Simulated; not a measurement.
Species: Po V. Configuration: [Xe] 4f14 5d10 5f2 (not the ground configuration).

Calculated with a radial shooting solver on a logarithmic mesh with Libxc functionals: scalar-relativistic Kohn-Sham, LDA (Slater exchange, Perdew-Wang correlation), spin-unpolarised, spherical densities, finite nucleus; Fermi nuclear charge, rms radius 5.5628 fm.

Energy parts (eV):
| part | energy |
|---|---|
| total | -603223.58 |
| kinetic | 685931.45 |
| electron-nucleus | -1505798.89 |
| Hartree | 227244.97 |
| exchange-correlation | -10601.10 |

Orbitals (lengths in bohr, moments of r in powers of bohr; r(max) is where P^2 peaks; r(90%) holds 90 % of the orbital's charge):
\begin{tabular}{lrrrrrr}
orbital & occ. & eigenvalue (eV) & r(max) & r(90%) & <1/r> & <r> \\ \hline
1s & 2 & -93185.59 & 0.009489 & 0.0286 & 105.1 & 0.01555 \\
2s & 2 & -16859.34 & 0.05530 & 0.102 & 24.71 & 0.06543 \\
2p & 6 & -14400.52 & 0.04623 & 0.0975 & 21.53 & 0.05969 \\
3s & 2 & -4126.248 & 0.1560 & 0.248 & 9.153 & 0.1689 \\
3p & 6 & -3425.884 & 0.1566 & 0.256 & 8.237 & 0.1712 \\
3d & 10 & -2730.360 & 0.1275 & 0.240 & 7.717 & 0.1552 \\
4s & 2 & -993.8793 & 0.3497 & 0.530 & 3.958 & 0.3704 \\
4p & 6 & -764.2554 & 0.3698 & 0.573 & 3.545 & 0.3956 \\
4d & 10 & -504.5378 & 0.3749 & 0.616 & 3.193 & 0.4144 \\
4f & 14 & -219.1934 & 0.3341 & 0.676 & 2.816 & 0.4287 \\
5s & 2 & -217.0476 & 0.7518 & 1.15 & 1.699 & 0.8076 \\
5p & 6 & -151.1621 & 0.8377 & 1.32 & 1.462 & 0.9173 \\
5d & 10 & -77.5081 & 0.9932 & 1.70 & 1.138 & 1.150 \\
5f & 2 & -23.0970 & 1.954 & 3.77 & 0.5234 & 2.414 \\
\end{tabular}

The highest occupied level is 5f at -23.097 eV. Summed over all electrons, <r^2> = 42.97 bohr^2, which gives a Langevin (diamagnetic) susceptibility term of -34 x 10^-6 cm^3/mol. The density falls to 0.001 e/bohr^3 at r = 4.00 bohr. The electron density at the nucleus is 3.472e+06 e/bohr^3 (large components only).

Run time: the run behind this took 0.14 s of wall time on one thread of Arm Neoverse V2. The host was shared with other jobs.
